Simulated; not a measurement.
The gradient vanishes at this geometry of CH7ClSi2 (drawn as C[SiH2][SiH2]Cl) (point group Cs).

```xyz
11

C     -1.5829    -0.7106    -0.0397
Si    -0.4350     0.7627    -0.2938
Si     1.8093     0.2161     0.2217
Cl     1.9133    -1.7805     0.8234
H     -1.5512    -1.0537     1.0035
H     -2.6181    -0.4339    -0.2848
H     -1.2854    -1.5514    -0.6812
H     -0.4846     1.2360    -1.7157
H     -0.8460     1.9129     0.5759
H      2.3585     1.0379     1.3444
H      2.7223     0.3643    -0.9538
```
Charge 0, spin multiplicity 1.

Problem. Minimum or saddle, according to PBE/def2-TZVP, restricted?

Solution. First-order saddle, 52i cm⁻¹. Modes (cm⁻¹): 52i, 90, 142, 206, 354, 392 (the lowest ones). The lowest imaginary mode moves mainly H9, H8, H5, H7, H11. Stepping along it and relaxing lowers the energy by 0.88 kcal/mol: the bonds are kept (that point against this one: another conformation, C–Si–Si–Cl torsions 56° against 0°), and the point group is then C1 (minimum).
